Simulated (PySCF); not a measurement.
Basis-set dependence of the excitation energy of Fr

Fr [Rn] 7s1 (2S) → Fr [Rn] 7p1 (2P). All values are computed (PySCF 2.14, energy differences of UHF-based or UKS calculations, no spin-orbit coupling). Values in eV.

```tsv
basis	Hamiltonian	functions	UHF	r2SCAN	PBE0
aug-cc-pVDZ-X2C	spin-free X2C	70	1.345	1.393	1.431
ANO-RCC-VTZP	spin-free X2C	97	1.341	1.404	1.444
aug-cc-pVTZ-X2C	spin-free X2C	100	1.342	1.385	1.433
aug-cc-pwCVTZ-X2C	spin-free X2C	125	1.341	n/a	n/a
```

Reference for a calculation without spin-orbit coupling: 1.657 eV (measured, between term centres; NIST).
